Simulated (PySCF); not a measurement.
Two species compared at the same levels of theory.

First species: C₃H₉NSi.
Z-matrix (Å and degrees, GFN2-xTB geometry), rows numbered from 1:
```
C 
N   1  1.4303
C   2  1.4524  1  121.68
C   3  1.5340  2   96.80  1   179.98
Si  2  1.7150  1  139.26  3   179.86
H   1  1.0968  2  111.06  3    59.38
H   1  1.0969  2  111.12  3   -60.77
H   1  1.0879  2  109.29  3   179.32
H   3  1.0960  2  111.98  1    60.85
H   3  1.0963  2  111.94  1   -60.92
H   4  1.0854  3  113.14  2   118.30
H   4  1.0852  3  113.23  2  -118.29
H   5  1.4677  2  116.33  1   -66.18
H   5  1.4674  2  116.51  1    66.15
```

Second species: C₉H₁₄.
SMILES: `C1C2CC1(C2)C1CCC1`

Levels: PBE0/pcSseg-1 for dipole moment, HOMO energy, LUMO energy and HOMO–LUMO gap; GFN2-xTB for rotational constant A and rotational constant C. Geometries: GFN2-xTB. Each structure is a single optimised conformer of the isolated species, non-relativistic unless stated. Electronic properties by PySCF.

Dipoles, sizes and rotational constants follow the conformer. The torsions of the flexible species, by atom-mapped SMILES:
- `[CH2:1]1[CH2:2][CH:3]([C@:4]23[CH2:5][C@H:6]([CH2:7]2)[CH2:8]3)[CH2:9]1`: C2–C3–C4–C5 -69°

```json
{"property": "dipole moment", "column X": "0.34 D", "column Y": "0.17 D"}
{"property": "HOMO energy", "column X": "-6.06 eV", "column Y": "-7.85 eV"}
{"property": "LUMO energy", "column X": "0.20 eV", "column Y": "1.48 eV"}
{"property": "HOMO–LUMO gap", "column X": "6.26 eV", "column Y": "9.33 eV"}
{"property": "rotational constant A", "column X": "6.252 GHz", "column Y": "3.827 GHz"}
{"property": "rotational constant C", "column X": "2.530 GHz", "column Y": "1.069 GHz"}
```

Task: Which column belongs to which species?

Result: Column X is the first species and column Y the second. The first has 14 atoms and 48 electrons, the second 23 and 68.

Task: How does each property change from the first species to the second?

Result: dipole moment -0.17 D; HOMO energy -1.79 eV; LUMO energy +1.28 eV; HOMO–LUMO gap +3.07 eV; rotational constant A -2.425 GHz; rotational constant C -1.461 GHz.

On the first: The dipole equals about 1.1 × 10⁻³⁰ C·m (1 D = 3.33564 × 10⁻³⁰ C·m).

On the second: The dipole matches unit charges of opposite sign 0.03 Å apart (1 e·Å = 4.8032 D).

Cost: of two timed runs behind this (PBE0/pcSseg-1 NMR shielding; inputs of 14 to 23 atoms), the shorter took 20 s of wall time and the longer 55 s, on one thread (processor not recorded).
